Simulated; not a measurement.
cis-[FeF2(en)2]+ (C4H16F2FeN4⁺). Charge 1, multiplicity 6. Geometry PBE-D4/def2-SVP, basis def2-TZVP.

```xyz
27

C    -2.432    1.244    0.855
C    -2.685   -0.127    1.474
C     2.674    0.099   -1.500
C     2.795   -0.594   -0.146
F    -1.391    0.163   -1.733
F     0.268   -2.165   -0.448
Fe   -0.219   -0.389   -0.425
N    -0.969    1.431    0.688
N    -2.042   -1.147    0.630
N     1.323   -0.144   -2.031
N     1.701   -0.113    0.737
H    -0.534    1.644    1.599
H    -0.789    2.247    0.084
H    -2.893    2.043    1.472
H    -2.875    1.287   -0.160
H    -2.233   -0.179    2.487
H    -3.776   -0.294    1.601
H    -2.599   -1.336   -0.217
H    -1.896   -2.046    1.107
H     1.240   -1.096   -2.417
H     1.046    0.513   -2.771
H     3.478   -0.252   -2.181
H     2.809    1.195   -1.382
H     2.648   -1.685   -0.266
H     3.799   -0.420    0.295
H     1.915    0.836    1.078
H     1.637   -0.714    1.571
```

```
run  HOMO (eV)  LUMO (eV)
  A     -10.96      -6.94
  B      -9.14      -8.09
  C     -11.37      -6.56
  D      -9.81      -7.75
```

HSE06 is defined as in plane-wave codes, on full-range PBE exchange. Single mean-field runs in def2-TZVP are fitted with def2-universal-jkfit. Another isomer (sextet) lies 0.32 eV lower at PBE0-D4/def2-TZVP; other spin states weren't run for this one.

HOMO and LUMO are taken over both spins.

**Question.** The runs used HSE06, PBE, PBE0, r2SCAN. Estimate which is which.

**Answer.** A HSE06 (range-separated); B PBE (0 % exact exchange); C PBE0 (25 % exact exchange); D r2SCAN (0 % exact exchange). Exact exchange lowers occupied and raises empty levels; among semilocal functionals meta-GGAs tend to open the gap a little, and such runs are hard to tell apart. The gap grows from 1.05 eV (PBE) to 4.81 eV (PBE0).

Time and hardware: 4 timed runs behind this (inputs of 27 atoms) needed 8 to 14 s of wall time each, on one NVIDIA H100 GPU, with 2 threads of AMD EPYC 7R13. For example: PBE-D4/def2-TZVP single point, 8 s; PBE0-D4/def2-TZVP single point, 9 s. Launch command: `dft run in.yaml --threads 2 --pin off --events-out ev --progress --plain --max-ram 32768MiB --backend cuda --devices 0, --max-vram 18GiB`. The times give a sense of scale, and aren't a controlled comparison. The hosts and some GPUs were shared with other jobs. The program was a development build.
